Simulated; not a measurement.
Someone proposes this structure and relaxes it. SiH2(Me)2 (intended: SMILES C[SiH2]C), positions of Si1 and C3 exchanged.

```xyz
11

Si    -1.5121    -0.0993     0.4698
C      1.4669     0.6009    -0.0433
C      0.0520    -0.5815    -0.4936
H      0.4346    -1.9590    -0.1522
H     -0.2157    -0.4998    -1.9371
H      1.2186     1.6306    -0.2860
H      2.3742     0.3480    -0.5839
H      1.6971     0.5617     1.0181
H     -2.3407    -0.7553     0.2205
H     -1.8206     0.9179     0.2448
H     -1.3543    -0.1642     1.5430
```
Charge 0, spin multiplicity 1.

Method: PBE/def2-TZVP, restricted.

After 9 energy evaluations the energy has fallen by 1136.6 kJ/mol and it settles as ethylsilane, SMILES CC[SiH3]. The exchange itself already gave this skeleton with wrong bond lengths; no atom migrates during the relaxation. Against the start: Newly counted as bonds: C2–C3 (1.90 → 1.54 Å), C3–H4 (1.47 → 1.10 Å), C3–H5 (1.47 → 1.10 Å). The end point (Cs): minimum.

Final geometry:
```xyz
11

Si    -1.4131    -0.1086     0.4257
C      1.3534     0.4582    -0.1160
C      0.2020    -0.4908    -0.4778
H      0.4783    -1.5345    -0.2537
H      0.0016    -0.4574    -1.5616
H      1.1058     1.5025    -0.3584
H      2.2742     0.2024    -0.6616
H      1.5854     0.4185     0.9589
H     -2.4924    -1.0674     0.0270
H     -1.8751     1.2813     0.1091
H     -1.2201    -0.2043     1.9086
```

Another start of this set ends 52.4 kJ/mol lower at this level (the intended structure, SMILES C[SiH2]C; C2v). Bonds are judged by distance (1.2 times the sum of covalent radii, 1.32 for bridging hydrogen, 1.5 where pieces are held stiffly; atoms across a flat four-ring of two O, N, S or halogen bridges, and doubly bridged s-block atoms, are not joined).
